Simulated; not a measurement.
`C[CH](C)[AlH][Cl]` + `CC(C)[O][Ge][OH]` → `CC(C)[O][Ge][O]C(C)C` + `[AlH2][Cl]`  (substitution at a C–Al bond)

Computed with an electronic-structure code on PBE0-D4/def2-TZVP structures; ΔE is electronic, products minus reactants. CBS: MP2 limit from def2 TZ/QZ plus the TZ coupled-cluster correction, frozen cores. This one scheme is used for every species. Functionals use def2-TZVPP. For Ge outer-core shells are correlated without core-valence functions, which leaves a few kJ/mol of doubt a bond. Scalar relativity is left out up to krypton. One conformer a species, not always the lowest.

`C[CH](C)[AlH][Cl]`:

Z-matrix (Å, degrees):
```
C
C 1 1.527
H 1 1.096 2 111.1
H 1 1.092 2 112.3 3 120.7
H 1 1.094 2 111.4 3 -119.2
C 2 1.530 1 111.8 3 57.6
Al 2 1.959 1 114.2 3 -174.6
H 2 1.102 1 107.7 3 -60.1
H 6 1.094 2 112.5 1 -178.6
H 6 1.096 2 111.1 1 -58.1
H 6 1.095 2 111.5 1 60.9
Cl 7 2.107 2 119.2 1 22.2
H 7 1.582 2 124.3 1 -159.1
```

`CC(C)[O][Ge][OH]`:

Cartesian coordinates in Å:
```
C -0.334 -1.138 1.098
C 0.332 0.101 0.531
C -0.526 1.340 0.715
O 0.689 -0.122 -0.821
Ge -0.299 0.197 -2.287
O 0.920 -0.466 -3.398
H -0.510 -1.032 2.171
H -1.298 -1.310 0.609
H 0.294 -2.016 0.934
H 1.278 0.260 1.063
H -1.508 1.215 0.248
H -0.043 2.216 0.275
H -0.686 1.538 1.777
H 1.692 -0.783 -2.914
```

`CC(C)[O][Ge][O]C(C)C`:

```xyz
23

C     0.878    2.747    1.993
C     0.818    1.659    0.942
C     2.195    1.183    0.525
O     0.132    2.188   -0.189
Ge   -0.858    1.310   -1.365
O    -0.660   -0.333   -0.668
C    -1.302   -1.458   -1.242
C    -0.247   -2.444   -1.701
C    -2.246   -2.061   -0.222
H    -0.127    3.075    2.264
H     1.377    2.384    2.895
H     1.430    3.611    1.614
H     0.257    0.803    1.333
H     2.115    0.381   -0.210
H     2.749    0.802    1.387
H     2.763    2.008    0.086
H    -1.892   -1.145   -2.120
H     0.364   -2.759   -0.851
H     0.410   -1.988   -2.444
H    -0.707   -3.330   -2.145
H    -1.689   -2.368    0.667
H    -3.000   -1.332    0.084
H    -2.757   -2.935   -0.632
```

`[AlH2][Cl]`:

```xyz
4

Al   -0.085   -0.042    0.130
Cl    1.021    0.510   -1.565
H    -1.156   -1.184   -0.041
H     0.220    0.716    1.476
```

CCSD(T)/CBS gives +0.44 eV.

Question: Another level gave +0.45 eV. Which?
A. CCSD/def2-TZVPP
B. HF/def2-TZVPP
C. PBE0/def2-TZVPP
D. ωB97M-V/def2-TZVPP

Answer: D. ωB97M-V 0.45, CCSD/def2-TZVPP 0.40, HF/def2-TZVPP 0.27, PBE0 0.50 eV.

Largest T1 diagnostic among the species: 0.014.

The D4 term adds −0.03 eV with B3LYP and −0.03 eV with PBE0; it sums over pairs of atoms, weighted by their polarisabilities, and B3LYP, whose exchange is more repulsive, gets the larger term. In def2-TZVPP, CCSD(T) changes the Hartree–Fock value by +0.12 eV (the triples alone add −0.00 eV) and MP2 changes it by +0.18 eV.

B3LYP here is the variant with VWN-RPA as its local correlation; programs differ in this.

CCSD(T)/CBS has its own doubt, a few kJ/mol and more with outer-core shells, so smaller differences from it don't rank the levels.

Wall-clock times of runs on species here (4 to 23 atoms): PBE0-D4/def2-TZVPP single point (4 runs), 0.5 to 3.4 s each on 2 to 4 threads, plus one NVIDIA H100 GPU for 2 of the runs; B97M-V/def2-TZVPP single point (3 runs), 1.6 to 10 s each on 4 threads, plus one NVIDIA H100 GPU for one of the runs; wB97M-V/def2-TZVPP single point (4 runs), 1.8 to 13 s each on 2 to 4 threads, plus one NVIDIA H100 GPU for 2 of the runs; PBE0-D4/def2-TZVP relaxation (4 runs), 1.8 to 84 s each on 2 to 4 threads, plus one NVIDIA H100 GPU for 2 of the runs; CCSD(T)/def2-TZVPP single point (4 runs), 0.85 s to 3.2 min each on 2 to 4 threads, plus one NVIDIA H100 GPU for 2 of the runs; PBE0-D4/def2-TZVP vibrational analysis (2 runs), 2.9 s to 3.1 min each on 4 threads. They ran on AMD EPYC 7R13 or Arm Neoverse V1 (where recorded). Some hosts and some GPUs were shared with other jobs. The program was a development build.
